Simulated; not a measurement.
All-electron atom: Rb III in [Ar] 3d10 4s2 4p4 5p1 (not the ground configuration). Method: scalar-relativistic Kohn-Sham, exchange-only B88, spin-polarised, spherical densities, finite nucleus; open shells are filled with parallel spins first (spin-orbit coupling, left out, can overturn this in heavy ions); Fermi nuclear charge, rms radius 4.2036 fm; computed with a radial shooting solver on a logarithmic mesh with Libxc functionals.

Normalised radial functions P(r) = r R(r), r in bohr:

r	3d down	4s down	4p down
0.002098	0.0000	0.0473	0.0011
0.002821	0.0000	0.0611	0.0018
0.003762	0.0001	0.0777	0.0031
0.005018	0.0001	0.0976	0.0053
0.006747	0.0003	0.1210	0.0090
0.008998	0.0007	0.1454	0.0150
0.012	0.0015	0.1686	0.0248
0.01614	0.0034	0.1859	0.0408
0.02152	0.0074	0.1882	0.0647
0.0287	0.0160	0.1652	0.0993
0.03859	0.0345	0.1033	0.1472
0.05147	0.0703	-0.0003	0.2024
0.06865	0.1373	-0.1362	0.2539
0.0923	0.2584	-0.2688	0.2768
0.1231	0.4457	-0.3192	0.2331
0.1642	0.7060	-0.2171	0.0942
0.2208	1.0158	0.0595	-0.1368
0.2944	1.2753	0.3749	-0.3611
0.3927	1.3827	0.5056	-0.4406
0.528	1.2597	0.2635	-0.2534
0.7042	0.9477	-0.2690	0.1606
0.9392	0.5699	-0.7848	0.6145
1.253	0.2611	-0.9727	0.8736
1.684	0.0818	-0.7658	0.8136
2.246	0.0168	-0.4028	0.5305
2.996	0.0019	-0.1351	0.2365
4.028	0.0001	-0.0248	0.0640
5.372	0.0000	-0.0023	0.0100
7.165	0.0000	-0.0001	0.0007
9.634	0.0000	0.0000	0.0000
12.85	0.0000	0.0000	0.0000

3d down: eigenvalue -130.20 eV, 0 radial nodes, <r> = 0.523 bohr, 90 % of the charge inside 0.852 bohr. 4s down: eigenvalue -54.025 eV, 3 radial nodes at r = 0.0514, 0.209, 0.616 bohr, <r> = 1.40 bohr, 90 % of the charge inside 2.04 bohr. 4p down: eigenvalue -36.849 eV, 2 radial nodes at r = 0.187, 0.637 bohr, <r> = 1.59 bohr, 90 % of the charge inside 2.37 bohr.

Cost: the run behind this took 0.11 s on one thread (processor not recorded).
